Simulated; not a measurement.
Kinetic energies: the exact non-interacting value of the Kohn-Sham orbitals and orbital-free approximations, in hartree. Species: Al2+ [Ne] 3s1; K [Ar] 4s1; Am2+ [Rn] 5f7; Sr+ [Kr] 5s1. Calculated with a radial shooting solver on a logarithmic mesh with Libxc functionals: non-relativistic Kohn-Sham, PBE, spin-polarised, spherical densities, point nucleus. Every spin shell is full or empty, so the densities are truly spherical. Functionals are evaluated on that one density, not self-consistently.

| functional | Al2+ | K | Am2+ | Sr+ |
|---|---|---|---|---|
| exact | 240.969 | 599.071 | 27694.4 | 3131.10 |
| Thomas-Fermi | 222.39 | 557.22 | 26489 | 2950.8 |
| von Weizsacker | 156.67 | 344.55 | 9252.7 | 1425.6 |
| TF + vW | 379.06 | 901.77 | 35742 | 4376.3 |
| TF + vW/5 | 253.72 | 626.13 | 28340 | 3235.9 |
| APBEK | 241.65 | 600.57 | 27711 | 3135.2 |
| revAPBEK | 242.63 | 602.49 | 27746 | 3141.7 |
| Pearson | 236.57 | 590.66 | 27480 | 3099.1 |
| LKT | 321.52 | 769.84 | 31830 | 3799.4 |
| PG1 | 306.74 | 736.47 | 30913 | 3658.6 |
| DePristo-Kress | 241.07 | 599.41 | 27642 | 3129.2 |

Cost: 4 timed runs behind this needed 0.13 to 0.36 s of wall time each, on one thread (processor not recorded).
